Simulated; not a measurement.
Ni II, 27 electrons, occupied as [Ne] 3s2 3p5 3d9 4f1 (not the ground configuration). Method: Dirac Kohn-Sham, LDA (Slater exchange, Perdew-Wang correlation), spin-unpolarised, spherical densities, point nucleus; open shells fill j = l - 1/2 first; computed with a radial shooting solver on a logarithmic mesh with Libxc functionals.

Radial electron density D(r) = 4 pi r^2 rho(r):

```
   r/bohr * D(r) (the largest magnitude, 38.1, reaches the edge; | marks zero)
 0.001798 |*
 0.002093 |*
 0.002436 | *
 0.002836 | *
 0.003329 |  *
 0.003875 |   *
 0.004511 |    *
 0.005252 |     *
 0.006114 |       *
 0.007117 |         *
 0.008352 |            *
 0.009723 |               *
  0.01132 |                   *
  0.01318 |                       *
  0.01534 |                           *
  0.01786 |                                *
  0.02096 |                                     *
   0.0244 |                                          *
   0.0284 |                                             *
  0.03307 |                                               *
   0.0385 |                                                *
  0.04481 |                                               *
  0.05217 |                                             *
  0.06122 |                                         *
  0.07127 |                                      *
  0.08297 |                                     *
   0.0966 |                                       *
   0.1125 |                                           *
   0.1309 |                                                *
   0.1536 |                                                     *
   0.1788 |                                                      *
   0.2082 |                                                   *
   0.2424 |                                           *
   0.2822 |                                  *
   0.3285 |                           *
   0.3855 |                       *
   0.4488 |                        *
   0.5225 |                          *
   0.6082 |                            *
   0.7081 |                           *
   0.8243 |                       *
   0.9673 |                 *
    1.126 |           *
    1.311 |       *
    1.526 |    *
    1.777 |  *
    2.068 |*
    2.408 |*
    2.826 *
     3.29 *
     3.83 *
    4.458 *
     5.19 *
    6.042 *
    7.091 *
    8.255 *
     9.61 *
    11.19 *
    13.02 *
    15.16 *
    17.79 *
    20.71 *
```

D(r) has 4 maxima, at r = 0.0376, 0.173, 0.623, 8.06 bohr, and minima at 0.0823, 0.401, 3.95 bohr, inside which lie 2.12, 10.90, 26.02 electrons.

The run behind this needed 0.17 s on one thread (processor not recorded).
